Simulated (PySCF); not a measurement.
C7H11OP.
Bonds: C1–O2, O2–C3, C3–C4, C4–C5 (double), C5–C6, C5–P7, P7–C8, C8–C9, C3–C8 (double). Hydrogens: H10, H11, H12 on C1; H13 on C4; H14, H15, H16 on C6; H17 on P7; H18, H19, H20 on C9.

Torsions of this conformer, `[CH3:1][O:2][c:3]1[cH:4][c:5]([CH3:6])[pH:7][c:8]1[CH3:9]`: C1–O2–C3–C4 3°.

The closed-shell ground state was solved at several levels (PySCF, density fitting, gas phase, non-relativistic). One conformer (not necessarily the lowest) at the PBE0-D3(BJ)/def2-SVP geometry, without solvent, vibrations or thermal averaging.

```
              level  basis functions  HOMO (eV)  LUMO (eV)  gap (eV)  dipole (D)
   wB97X-D/pcSseg-1              215      -7.44       0.85      8.29        2.21
CAM-B3LYP/def2-SVPD              275      -6.92       0.20      7.12        2.10
```

Question: Estimate the row for PBE0/pcSseg-1, a basis of 215 functions; the other rows only guide the guess.

Answer: HOMO -5.68 eV, LUMO -0.84 eV, gap 4.84 eV, dipole 2.15 D.

Question: Over all these levels, which gives the widest orbital gap and which the narrowest?

Answer: wB97X-D/pcSseg-1 (range-separated hybrid) has the widest, 8.29 eV, and PBE0/pcSseg-1 (global hybrid, 25 % exact exchange) the narrowest, 4.84 eV. The two share the basis. From the narrowest to the widest the HOMO moves by -1.76 eV and the LUMO by +1.69 eV.

Question: How far do the dipole and the HOMO energy spread over the levels?

Answer: The dipole runs from 2.10 to 2.21 D (mean 2.15 D) and the HOMO from -7.44 to -5.68 eV.

Wall times with 20 atoms in the input: PBE0/pcSseg-1 NMR shielding, 52 s; wB97X-D/pcSseg-1 NMR shielding, 58 s; TDDFT CAM-B3LYP/def2-SVPD, 3.5 min. They ran on one thread of Arm Neoverse V1. Each time covers all that its run computed. The hosts were shared, so the times are rough.
